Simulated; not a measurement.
The numbers below are computed, except where a source is named.
Md, 101 electrons, occupied as [Rn] 5f13 7s2. Code: a radial shooting solver on a logarithmic mesh with Libxc functionals. Model: scalar-relativistic Kohn-Sham, PBE, spin-polarised, spherical densities, finite nucleus; open shells are filled with parallel spins first (spin-orbit coupling, left out, can overturn this in heavy ions); Fermi nuclear charge, rms radius 5.89 fm (estimated from 0.836 A^(1/3) + 0.57 fm).

Normalised radial functions P(r) = r R(r), r in bohr:

```
   r/bohr * 6p up (the largest magnitude, 0.89, reaches the edge; | marks zero)
 0.002706                             *
 0.004516                             |*
 0.007475                             | *
  0.01247                             |  *
  0.02081                             |    *
  0.03445                             |   *
  0.05749                            *|
  0.09516                      *      |
   0.1588                             | *
   0.2649                             |        *
   0.4386                 *           |
   0.7318                            *|
    1.211                             |                          *
    2.021                             |                  *
    3.373                             |   *
    5.583                             *
    9.316                             *
    15.55                             *
```

6p up: eigenvalue -25.462 eV, 4 radial nodes at r = 0.0524, 0.149, 0.337, 0.747 bohr, <r> = 1.58 bohr, 90 % of the charge inside 2.31 bohr.

Time and hardware: the calculation behind this took 0.3 s (wall time) on one thread (processor not recorded).
